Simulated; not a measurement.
Values are calculated unless marked as measured or tabulated.
Sr IX, 30 electrons, occupied as [Ar] 3d(3/2: 3, 5/2: 6) 4s2 4p(1/2: 1, 3/2: 0) (not the ground configuration). Level of theory: Dirac Kohn-Sham, PBE, spin-unpolarised, spherical densities, finite nucleus; Fermi nuclear charge, rms radius 4.224 fm (a radial shooting solver on a logarithmic mesh with Libxc functionals).

Unscreened Slater integrals over Kohn-Sham orbitals (cm^-1). Large and small components are both included. Empty in this configuration: 4p3/2.

integral          value
F0(4p1/2,4p1/2)  157980
F0(4p1/2,4s1/2)  162500
G1(4p1/2,4s1/2)  111590
F0(4p1/2,3d5/2)  201440
G3(4p1/2,3d5/2)   16959
F0(4p1/2,3d3/2)  201630
G1(4p1/2,3d3/2)   17452
F0(4p1/2,4p3/2)  156850
G2(4p1/2,4p3/2)   83492
F0(4s1/2,4s1/2)  167550
F0(4s1/2,3d5/2)  211120
G2(4s1/2,3d5/2)   19455
F0(4s1/2,3d3/2)  211320
G2(4s1/2,3d3/2)   19298
F0(4s1/2,4p3/2)  161240
G1(4s1/2,4p3/2)  110190
F0(3d5/2,3d5/2)  415970
F2(3d5/2,3d5/2)  204020
F4(3d5/2,3d5/2)  129420
F0(3d5/2,3d3/2)  417380
F2(3d5/2,3d3/2)  204580
G2(3d5/2,3d3/2)  203990
G4(3d5/2,3d3/2)  129400
F0(3d5/2,4p3/2)  198990
F2(3d5/2,4p3/2)   50495
G1(3d5/2,4p3/2)   17045
G3(3d5/2,4p3/2)   16513
F0(3d3/2,3d3/2)  418800
F2(3d3/2,3d3/2)  205150
F0(3d3/2,4p3/2)  199170
F2(3d3/2,4p3/2)   50228
G1(3d3/2,4p3/2)   16953
G3(3d3/2,4p3/2)   16402
F0(4p3/2,4p3/2)  155750
F2(4p3/2,4p3/2)   83012

Cost: the run behind this took 0.15 s on one thread (processor not recorded).
